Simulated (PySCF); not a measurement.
Saddle point of CH8BNS, singlet (CH₅N ([CH3][NH2]) + BH₃S ([BH2][SH]) → CH₆BN ([BH2][NH][CH3]) + H₂S; bonds formed: S2–H5; dative contacts that become bonds: B1–N6; bonds broken: B1–S2, H5–N6), PBE0-D4/def2-TZVP structure:

B1  (-1.122, -0.455, -0.150)
S2  (-0.598, -1.387, 1.781)
H3  (-0.820, -1.280, -0.966)
H4  (-2.282, -0.215, 0.034)
H5  (-0.076, -0.061, 1.352)
N6  (-0.184, 0.719, 0.028)
C7  (1.051, 0.771, -0.732)
H8  (0.501, -2.028, 1.355)
H9  (-0.639, 1.619, 0.084)
H10  (1.604, -0.161, -0.587)
H11  (0.880, 0.886, -1.808)
H12  (1.685, 1.592, -0.390)
(Å)

Energies are electronic, without zero-point energy. Barriers and step energies count from the start structure reached by relaxing down the imaginary mode; all methods use the PBE0-D4 structures, on which another method's saddle can fall below an end. PySCF 2.14 with density fitting (its default auxiliary sets; JK sets also for MP2 and CCSD(T)); basis: def2-TZVPP, with def2-QZVPP for the basis limit; cores frozen in the correlated methods. B3LYP uses VWN-RPA correlation. Extrapolation: Hartree–Fock as exp(−7.88 √X), correlation as X^−2.97.

```json
{"method": "SPW92", "barrier (eV)": "1.150", "step energy (eV)": "0.750"}
{"method": "PBE-D4", "barrier (eV)": "1.205", "step energy (eV)": "0.494"}
{"method": "r2SCAN-D4", "barrier (eV)": "?", "step energy (eV)": "0.482"}
{"method": "PBE0-D4", "barrier (eV)": "1.377", "step energy (eV)": "0.544"}
{"method": "B3LYP-D4", "barrier (eV)": "1.357", "step energy (eV)": "0.311"}
{"method": "BHLYP-D4", "barrier (eV)": "?", "step energy (eV)": "0.343"}
{"method": "wB97M-V", "barrier (eV)": "1.457", "step energy (eV)": "0.418"}
{"method": "HF", "barrier (eV)": "1.809", "step energy (eV)": "0.088"}
{"method": "MP2", "barrier (eV)": "?", "step energy (eV)": "0.509"}
{"method": "CCSD", "barrier (eV)": "1.567", "step energy (eV)": "0.384"}
{"method": "CCSD(T)", "barrier (eV)": "1.491", "step energy (eV)": "0.425"}
```

Fill in the withheld barriers. (To be estimated.)

By the calculation: MP2 1.462; r2SCAN-D4 1.314; BHLYP-D4 1.552 eV. Each is the energy of the saddle less that of the start structure, by the same method.

For comparison, the barrier by CCSD(T) at an estimated basis limit (MP2 extrapolated from triple and quadruple zeta, plus CCSD(T) − MP2 in triple zeta) is 1.494 eV.

The T1 diagnostic stays at or below 0.012.

Labels in which every atom is bracketed show which atoms are joined, not bond orders.

For scale, one of the runs: CCSD(T)/def2-TZVPP, 247 basis functions, launched by `OMP_NUM_THREADS=4 python run.py`. Time: 17 min of wall clock on 4 CPU threads of an Arm Neoverse V2; the host was shared. Peak host memory: 5 GiB.
